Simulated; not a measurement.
Problem. The mean radii <r> (bohr) of the occupied orbitals of an atom or ion are listed with their occupations. Calculated with a radial shooting solver on a logarithmic mesh with Libxc functionals: Dirac Kohn-Sham, Slater X-alpha with alpha = 0.97, spin-unpolarised, spherical densities, finite nucleus; Fermi nuclear charge, rms radius of each element as measured or else 0.836 A^(1/3) + 0.57 fm.

| orbital | occ. | <r> |
|---|---|---|
| 1s1/2 | 2 | 0.01142 |
| 2s1/2 | 2 | 0.04694 |
| 2p1/2 | 2 | 0.03721 |
| 2p3/2 | 4 | 0.04906 |
| 3s1/2 | 2 | 0.1230 |
| 3p1/2 | 2 | 0.1145 |
| 3p3/2 | 4 | 0.1356 |
| 3d3/2 | 4 | 0.1160 |
| 3d5/2 | 6 | 0.1220 |
| 4s1/2 | 2 | 0.2644 |
| 4p1/2 | 2 | 0.2605 |
| 4p3/2 | 4 | 0.3001 |
| 4d3/2 | 4 | 0.2926 |
| 4d5/2 | 6 | 0.3037 |
| 4f5/2 | 6 | 0.2845 |
| 4f7/2 | 8 | 0.2898 |
| 5s1/2 | 2 | 0.5325 |
| 5p1/2 | 2 | 0.5456 |
| 5p3/2 | 4 | 0.6281 |
| 5d3/2 | 4 | 0.6795 |
| 5d5/2 | 6 | 0.7070 |
| 6s1/2 | 2 | 1.159 |
| 6p1/2 | 2 | 1.275 |
| 6p3/2 | 4 | 1.542 |
| 5f5/2 | 6 | 0.9375 |
| 5f7/2 | 8 | 0.9671 |
| 7s1/2 | 2 | 3.019 |

Name the element and its charge. Open shells, if any, fill j = l - 1/2 first.

Solution. Z = 103, lawrencium, charge +1: Lr+ in [Rn] 5f14 7s2. The 1s radius gives Z: for a bare nucleus <r> = (2 gamma + 1)/(2Z) with gamma = sqrt(1 - (Z/c)^2), 0.01126 bohr for Z = 103, and screening makes it slightly larger (0.01142 here). The occupations add up to 102, and the charge is Z minus that.

Time and hardware: the run behind this needed 0.25 s of wall time on one thread (processor not recorded).
